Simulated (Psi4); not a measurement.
C₂H₆Mg, triplet, at a GFN2-xTB geometry (such geometries of metal compounds can be far from the true shape) (a higher spin typed on purpose: for a closed-shell molecule this is an excited state). Base run: R2SCAN/STO-3G (Psi4).

Geometry (Å):
```xyz
9

Mg     0.0065     0.0066     0.0093
C      1.7765     0.2754    -1.4531
H      2.4423    -0.5667    -1.2965
H      2.2498     1.2201    -1.2072
H      1.3534     0.2797    -2.4521
C     -1.7837    -0.2828     1.4427
H     -2.2675    -1.2084     1.1492
H     -2.4332     0.5760     1.3095
H     -1.3793    -0.3356     2.4480
```
Charge 0, spin multiplicity 3.
Orbitals are unrestricted.
All else is at Psi4's defaults (density fitting).
Base energy -276.12642 Eh.

Each row names what was changed in the base input (with any setting that the change needs).

```
change                         ΔE vs base (eV)   <S^2>  SCF cycles  dipole (D)
-----------------------------  ---------------  ------  ----------  ----------
base                                      0.00   2.003           8        0.00
charge = 0; multiplicity = 7             26.92  12.009          38        0.84
charge = -1; multiplicity = 2             2.55   0.751           7           -
charge = 1; multiplicity = 4              4.93   3.757           7           -
charge = 2; multiplicity = 3             13.02   2.004           7           -
charge = 0; multiplicity = 1             -5.13   0.000           7        0.07
charge = 0; multiplicity = 5              9.42   6.007           7        0.04
charge = 1; multiplicity = 2              0.09   0.791           9           -
```

Open shells are given as the SCF converged; they aren't shown to be the lowest states, and a large step between rows can be another state.

All states are at the same geometry, so the differences are vertical. Another spin state of an ion may lie lower. Anions depend strongly on diffuse functions, and one that lies above the neutral species isn't bound at this level. A row whose <S^2> is well above S(S+1) is a mixture of spin states.
